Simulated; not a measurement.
Results of a calculation; reference values are marked as such.
Fr I, configuration [Rn] 7s1. Level of theory: scalar-relativistic Kohn-Sham, PBE, spin-polarised, spherical densities, point nucleus; open shells are filled with parallel spins first (spin-orbit coupling, left out, can overturn this in heavy ions) (a radial shooting solver on a logarithmic mesh with Libxc functionals).

Normalised radial functions P(r) = r R(r), r in bohr:

r            5d up  5d down
0.0006835   0.0000   0.0000
0.0008021   0.0000   0.0000
0.0009489   0.0000   0.0000
0.001114    0.0000   0.0000
0.001317    0.0000   0.0000
0.001546    0.0001   0.0001
0.001829    0.0001   0.0001
0.002146    0.0001   0.0001
0.002538    0.0002   0.0002
0.002979    0.0003   0.0003
0.003524    0.0005   0.0005
0.004135    0.0008   0.0008
0.004892    0.0012   0.0012
0.00574     0.0018   0.0018
0.006791    0.0028   0.0028
0.007969    0.0043   0.0043
0.009427    0.0066   0.0066
0.01106     0.0099   0.0099
0.01309     0.0150   0.0150
0.01536     0.0222   0.0222
0.01817     0.0332   0.0332
0.02132     0.0481   0.0481
0.02522     0.0698   0.0698
0.02959     0.0979   0.0979
0.03501     0.1365   0.1365
0.04108     0.1825   0.1825
0.0486      0.2398   0.2398
0.05703     0.2995   0.2995
0.06746     0.3600   0.3600
0.07917     0.4042   0.4042
0.09365     0.4198   0.4198
0.1099      0.3876   0.3876
0.13        0.2887   0.2888
0.1526      0.1281   0.1281
0.1805     -0.0958  -0.0958
0.2118     -0.3250  -0.3251
0.2505     -0.5225  -0.5226
0.294      -0.6068  -0.6068
0.3478     -0.5359  -0.5360
0.4081     -0.3065  -0.3065
0.4828      0.0652   0.0652
0.5665      0.4672   0.4672
0.6702      0.8404   0.8405
0.7865      1.0692   1.0693
0.9303      1.1333   1.1334
1.092       1.0384   1.0384
1.291       0.8310   0.8309
1.516       0.5978   0.5977
1.793       0.3741   0.3741
2.104       0.2115   0.2116
2.489       0.1009   0.1008
2.921       0.0429   0.0428
3.455       0.0146   0.0145
4.054       0.0043   0.0043
4.796       0.0010   0.0009
5.628       0.0002   0.0002
6.658       0.0000   0.0000
7.813       0.0000   0.0000
9.242       0.0000   0.0000
10.85       0.0000   0.0000
12.83       0.0000   0.0000
15.06       0.0000   0.0000
17.81       0.0000   0.0000

5d up: eigenvalue -57.583 eV, 2 radial nodes at r = 0.169, 0.470 bohr, <r> = 1.03 bohr, 90 % of the charge inside 1.52 bohr. 5d down: eigenvalue -57.569 eV, 2 radial nodes at r = 0.169, 0.470 bohr, <r> = 1.03 bohr, 90 % of the charge inside 1.52 bohr.

Time and hardware: the calculation behind this needed 0.26 s of wall time on one thread (processor not recorded).
